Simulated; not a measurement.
One change: `N[CH2][GeH]([OH])[F]` becomes `[OH][GeH]([F])[F]`.

PBE0-D4/def2-TZVP geometries, multiplicity 1. Each molecule was computed in one conformer, which needn't be the lowest.

Scalar relativity is left out up to krypton.

```
                                          property  `N[CH2][GeH]([OH])[F]`
                 LUMO energy (PBE/def2-TZVPP) / eV                   -0.43
               HOMO–LUMO gap (PBE/def2-TZVPP) / eV                    5.31
                HOMO energy (PBE0/def2-TZVPP) / eV                   -7.23
size of the dipole moment (ωB97M-V/def2-TZVPP) / D                    2.56
               LUMO energy (B3LYP/def2-TZVPP) / eV                    0.10
              HOMO–LUMO gap (PBE0/def2-TZVPP) / eV                    7.66
```

Q: What does the change do to each property? (Estimate.)

A: The calculation gave: 
```
                                          property  `[OH][GeH]([F])[F]`  shift
                 LUMO energy (PBE/def2-TZVPP) / eV                -1.20  -0.77
               HOMO–LUMO gap (PBE/def2-TZVPP) / eV                 7.02   1.71
                HOMO energy (PBE0/def2-TZVPP) / eV               -10.06  -2.83
size of the dipole moment (ωB97M-V/def2-TZVPP) / D                 1.21  -1.35
               LUMO energy (B3LYP/def2-TZVPP) / eV                -0.56  -0.66
              HOMO–LUMO gap (PBE0/def2-TZVPP) / eV                 9.91   2.25
```

With PBE0 the HOMO falls by 2.83 eV and the LUMO falls by 0.58 eV, so the gap widens by about 2.25 eV. PBE moves the HOMO by -2.48 eV and ωB97M-V by -2.95 eV. Dipoles are sizes alone; their direction can turn.

B3LYP here is the variant with VWN-RPA as its local correlation; programs differ in this.

Positive LUMOs are unbound, so they and the gaps depend on the basis.

Wall times of runs on species here (6 to 11 atoms): PBE0-D4/def2-TZVPP single point (2 runs), 2.8 to 3.4 s each on 2 to 4 threads; B97M-V/def2-TZVPP single point, 6 s on 2 threads; wB97M-V/def2-TZVPP single point (2 runs), 7.5 to 13 s each on 2 to 4 threads; PBE0-D4/def2-TZVP relaxation (2 runs), 33 to 45 s each on 2 to 4 threads; PBE0-D4/def2-TZVP vibrational analysis, 73 s on 2 threads. They ran on AMD EPYC 7R13 or Arm Neoverse V1. The hosts were shared with other jobs. The program was a development build.
